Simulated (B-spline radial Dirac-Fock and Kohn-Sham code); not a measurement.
Calculated with a B-spline atomic structure program, using relaxed Dirac-Fock hole states (ΔSCF) with Breit and QED corrections and a finite nucleus. Free neutral atoms.

Task: Order these X-ray lines by photon energy, lowest first.
A. Pd Lα1
B. Fr Mα1
C. Sn Lβ1
D. Pu Mα1
E. La Lα2
F. Sb Lβ3

Result: B (2745.4 eV), A (2839.6 eV), D (3353.2 eV), C (3663.8 eV), F (3936.7 eV), E (4633.7 eV).
